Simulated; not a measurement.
Species: the radium ion Ra2+. Configuration: [Xe] 4f14 5d10 6s1 6p6 7p1 (not the ground configuration).

Method: scalar-relativistic Kohn-Sham, LDA (Slater exchange, Perdew-Wang correlation), spin-unpolarised, spherical densities, finite nucleus; Fermi nuclear charge, rms radius 5.7211 fm; computed with a radial shooting solver on a logarithmic mesh with Libxc functionals.

Energy parts (hartree):
| part | energy |
|---|---|
| total | -24948.1371 |
| kinetic | 28801.9202 |
| electron-nucleus | -62664.9583 |
| Hartree | 9337.6727 |
| exchange-correlation | -422.7717 |

Orbitals (lengths in bohr, moments of r in powers of bohr; r(90%) holds 90 % of the orbital's charge):
orbital  occ.  eigenvalue (hartree)      <r>  r(90%)
1s          2             -3824.208  0.01457  0.0269
2s          2             -703.5510  0.06124  0.0955
2p          6             -593.5149  0.05641  0.0922
3s          2             -175.0749   0.1580   0.232
3p          6             -144.1471   0.1612   0.241
3d         10             -115.3286   0.1463   0.226
4s          2             -43.47667   0.3442   0.493
4p          6             -33.34900   0.3690   0.533
4d         10             -22.50105   0.3844   0.570
4f         14             -10.76780   0.3877   0.605
5s          2              -9.63758   0.7310    1.03
5p          6              -6.59773   0.8245    1.18
5d         10              -3.26902   0.9919    1.45
6s          1              -1.96250    1.638    2.32
6p          6              -1.24479    1.992    2.86
7p          1              -0.40107    4.640    6.53

The highest occupied level is 7p at -10.914 eV. The electron density at the nucleus is 4.826e+06 e/bohr^3 (large components only). Summed over all electrons, <r^2> = 76.41 bohr^2, which gives a Langevin (diamagnetic) susceptibility term of -60.5 x 10^-6 cm^3/mol. The density falls to 0.001 e/bohr^3 at r = 4.88 bohr.

The calculation behind this needed 0.16 s on one thread (processor not recorded).
